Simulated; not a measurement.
Values are calculated unless marked as measured or tabulated.
Am84+, configuration [Ne] 3d1 (not the ground configuration). Code: a radial shooting solver on a logarithmic mesh with Libxc functionals. Model: Dirac Kohn-Sham, PBEsol, spin-unpolarised, spherical densities, finite nucleus; open shells are shared between the two j in proportion to 2j + 1; Fermi nuclear charge, rms radius 5.9048 fm.

Unscreened Slater integrals over Kohn-Sham orbitals (hartree). Large and small components are both included. Empty in this configuration: 3s1/2.

\begin{tabular}{lr}
integral & value \\ \hline
F0(3d5/2,3d5/2) & 7.5780 \\
F2(3d5/2,3d5/2) & 3.9620 \\
F4(3d5/2,3d5/2) & 2.5745 \\
F0(3d5/2,3d3/2) & 7.7213 \\
F2(3d5/2,3d3/2) & 4.0001 \\
G2(3d5/2,3d3/2) & 3.8501 \\
G4(3d5/2,3d3/2) & 2.4995 \\
F0(3d5/2,2p3/2) & 9.4693 \\
F2(3d5/2,2p3/2) & 3.0867 \\
G1(3d5/2,2p3/2) & 3.0133 \\
G3(3d5/2,2p3/2) & 1.7437 \\
F0(3d5/2,2p1/2) & 9.6270 \\
G3(3d5/2,2p1/2) & 1.1839 \\
F0(3d5/2,3s1/2) & 7.1452 \\
G2(3d5/2,3s1/2) & 2.8578 \\
F0(3d3/2,3d3/2) & 7.8775 \\
F2(3d3/2,3d3/2) & 4.0537 \\
F0(3d3/2,2p3/2) & 9.8565 \\
F2(3d3/2,2p3/2) & 3.3601 \\
G1(3d3/2,2p3/2) & 3.0492 \\
G3(3d3/2,2p3/2) & 1.7627 \\
F0(3d3/2,2p1/2) & 10.056 \\
G1(3d3/2,2p1/2) & 2.3945 \\
F0(3d3/2,3s1/2) & 7.2636 \\
G2(3d3/2,3s1/2) & 2.7898 \\
F0(2p3/2,2p3/2) & 17.191 \\
F2(2p3/2,2p3/2) & 8.1656 \\
F0(2p3/2,2p1/2) & 18.921 \\
G2(2p3/2,2p1/2) & 7.6736 \\
F0(2p3/2,3s1/2) & 8.9800 \\
G1(2p3/2,3s1/2) & 0.95257 \\
F0(2p1/2,2p1/2) & 21.541 \\
F0(2p1/2,3s1/2) & 9.3745 \\
G1(2p1/2,3s1/2) & 0.97476 \\
F0(3s1/2,3s1/2) & 6.9266 \\
\end{tabular}

Cost: the calculation behind this took 0.03 s (wall time) on one thread (processor not recorded).
